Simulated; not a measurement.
C2H8BGaGe (`B/C=[C](/[GaH2])[GeH3]`), 13 atoms. Total charge 0; spin multiplicity 1. Correlated methods include outer-core shells of Ga, Ge, which these sets cover unevenly. Scalar relativity is left out up to krypton. All runs use 4 threads of an Intel Xeon 6975P-C on a shared host. Correlated methods freeze the cores.

(1) How many basis functions does each run have, and how long does it take? RHF-MP2/def2-QZVPP energy; RHF-CCSD(T)/def2-SVP energy; RKS ωB97M-V/def2-SVP energy; direct RPA on PBE orbitals/def2-TZVPP energy; RKS PBE0-D4/def2-TZVP relaxation (35 steps); RKS PBE0-D4/def2-QZVPP energy; RKS r2SCAN-D4/def2-TZVPP energy and forces; RKS ωB97M-V/def2-TZVPP energy and forces; RKS PBE0-D4/def2-TZVPP energy; RKS PBE0-D4/def2-SVP energy; RHF-MP2/def2-TZVPP energy; RKS r2SCANh-D4/def2-TZVPP energy. (Estimate.)

Answers

(1) Computed: Other jobs shared the machine, so times are rough.

```csv
level,job,functions,wall time,peak host memory (GiB)
RKS PBE0-D4/def2-SVP,energy,146,1.6 s,0.45
RKS PBE0-D4/def2-TZVPP,energy,301,3.3 s,1.2
RKS r2SCAN-D4/def2-TZVPP,energy and forces,301,4 s,0.54
RKS ωB97M-V/def2-SVP,energy,146,4.2 s,0.64
RHF-MP2/def2-TZVPP,energy,301,5.5 s,1
RKS r2SCANh-D4/def2-TZVPP,energy,301,5.5 s,1.2
direct RPA on PBE orbitals/def2-TZVPP,energy,301,6 s,0.91
RHF-CCSD(T)/def2-SVP,energy,146,9 s,1.2
RKS ωB97M-V/def2-TZVPP,energy and forces,301,12 s,1.5
RKS PBE0-D4/def2-QZVPP,energy,589,13 s,2.9
RHF-MP2/def2-QZVPP,energy,589,34 s,5.2
RKS PBE0-D4/def2-TZVP,relaxation (35 steps),237,120 s,0.94
```
